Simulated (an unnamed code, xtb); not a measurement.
One start relaxed at several levels (xtb for GFN2-xTB, else the unnamed code in def2-TZVP; the unnamed code runs unrestricted): Al(Me)2 (intended: SMILES [CH3][Al][CH3]), every atom displaced at random, sigma 0.30 A.

```xyz
9

Al     0.3561     0.8977    -0.4826
C     -0.3939     0.2291    -1.4919
H      0.2237     0.4333    -1.9249
H     -1.6022     0.7117    -1.5872
H     -1.0967    -0.3797    -1.8663
C      0.3028    -0.3385     1.7902
H      1.5043    -0.9975     1.1946
H     -0.3011    -1.0326     1.7443
H      1.0069     0.4766     2.6238
```
Charge 0, spin multiplicity 2.

Bonds are judged by distance (1.2 times the sum of covalent radii, 1.32 for bridging hydrogen, 1.5 where pieces are held stiffly; atoms across a flat four-ring of two O, N, S or halogen bridges, and doubly bridged s-block atoms, are not joined).

The multiplicity alone is fixed; the levels may sit in different spatial states.

```json
[
 {"level": "GFN2-xTB", "first stationary point": "minimum", "lowering from it (kcal/mol)": "0.0", "final structure": "same bonds", "point group": "C2", "Al–C bonds (Å)": "2.018", "C–H bonds (Å)": "1.097", "lowest mode (cm⁻¹)": "39", "rough cost (core-s, shared machine)": "-"},
 {"level": "PBE", "first stationary point": "minimum", "lowering from it (kcal/mol)": "0.0", "final structure": "same bonds", "point group": "C2v", "Al–C bonds (Å)": "1.985", "C–H bonds (Å)": "1.098 to 1.104", "lowest mode (cm⁻¹)": "30", "rough cost (core-s, shared machine)": "300"},
 {"level": "B3LYP (VWN5)", "first stationary point": "minimum", "lowering from it (kcal/mol)": "0.0", "final structure": "same bonds", "point group": "C2v", "Al–C bonds (Å)": "[?]", "C–H bonds (Å)": "[?]", "lowest mode (cm⁻¹)": "49", "rough cost (core-s, shared machine)": "400"}
]
```

Question: Estimate the withheld B3LYP (VWN5) entries.

Answer: 
- B3LYP (VWN5), Al–C bonds (Å): 1.981
- B3LYP (VWN5), C–H bonds (Å): 1.091 to 1.096

GFN2-xTB: Another start of this set ends 5.41 kcal/mol lower at this level (C[CH][AlH2]; Cs).
GFN2-xTB: This xTB method has no spin polarisation; the multiplicity only sets the occupations.
PBE, B3LYP (VWN5): At the end point <S²> = 0.75.
